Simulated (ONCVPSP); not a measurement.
Pseudopotentials across the periodic table

Generated with ld1.x 7.5 (TM, RRKJ, ultrasoft, PAW), atompaw 4.2 or ONCVPSP 4.0.1. The cutoff is in Ry: for ld1.x and atompaw files where the sum of valence levels is converged to 10 mRy in a Bessel basis, for ONCV files where the hardest occupied wave has 1 mHa per electron of residual kinetic energy. The error is the largest all-electron minus pseudo excitation energy over each file’s own four to seven test configurations (ionisations up to +4, promotions, holes and added fractions of an electron), all of which were solved. The labels leave out finer settings (local radius, basis sizes, second energies), which also bear on the numbers. Spin-polarised tests are not counted. The rows are a selection from randomly drawn settings: files with unsolved tests, undetermined cutoffs or missed reference levels are left out.

```tsv
element	potential	cutoff (Ry)	largest error (meV)	bound ghosts
Si	ONCV, LDA (Perdew-Wang 92), scalar-relativistic, rc 0.90/0.90/0.70 (spd), local smoothed, core correction yes, reference 2s2 2p6 3s2 3p2, qcut 16.9/19.4/13.9, projectors 2/2/2	241	+251	none
Te	ONCV, LDA (Perdew-Zunger), scalar-relativistic, rc 1.55/2.35/2.45 (spd), local smoothed, core correction yes, reference 5s2 5p4, qcut 4.5/4.1/4.2, projectors 2/2/2	83	-416	none
La	ONCV, PBE, scalar-relativistic, rc 3.00/1.80/3.75/3.70 (spdf), local smoothed, core correction yes, reference 5s2 5p6 5d1 6s2, qcut 4.1/4.5/3.3/2.9, projectors 2/3/3/1	32	+2052	none
Hf	ONCV, PBE, scalar-relativistic, rc 1.75/2.20/2.35 (spd), local smoothed, core correction no, reference 5s2 5p6 5d2 6s1.5 6p0.5, qcut 7.1/6.6/7.2, projectors 2/2/1	36	+15	none
Pt	ONCV, LDA (Perdew-Wang 92), scalar-relativistic, rc 1.65/1.40/2.35 (spd), local smoothed, core correction yes, reference 5s2 5p6 5d9 6s1, qcut 7.4/9.5/7.8, projectors 2/2/2	67	-8.5	none
Pa	ONCV, PBE, scalar-relativistic, rc 2.30/2.50/3.20/1.80 (spdf), local smoothed, core correction yes, reference 5f1 6s2 6p6 6d2 7s2, qcut 4.3/4.4/4.8/10.4, projectors 2/2/2/2	80	-56	none
```

(1) Fill in the row for Pd: ONCV, PBE, fully relativistic, rc 1.15/1.50/2.00 (spd), local smoothed, core correction yes, reference 4s2 4p6 4d9, qcut 8.2/7.4/7.8, projectors 2/2/2.

(2) Fill in the row for Os: ONCV, PBE, scalar-relativistic, rc 1.75/2.25/2.05 (spd), local smoothed, core correction yes, reference 5s2 5p6 5d6 6s1.5 6p0.5, qcut 7.2/7.1/7.7, projectors 2/2/1.

Results:

(1) cutoff 61 Ry, largest error -127 meV, bound ghosts: none.

(2) cutoff 35 Ry, largest error -11 meV, bound ghosts: none.

Time and hardware: 7 timed runs behind this took 2.9 to 5.9 s of wall time each (median 4.1 s), on one thread (processor not recorded).
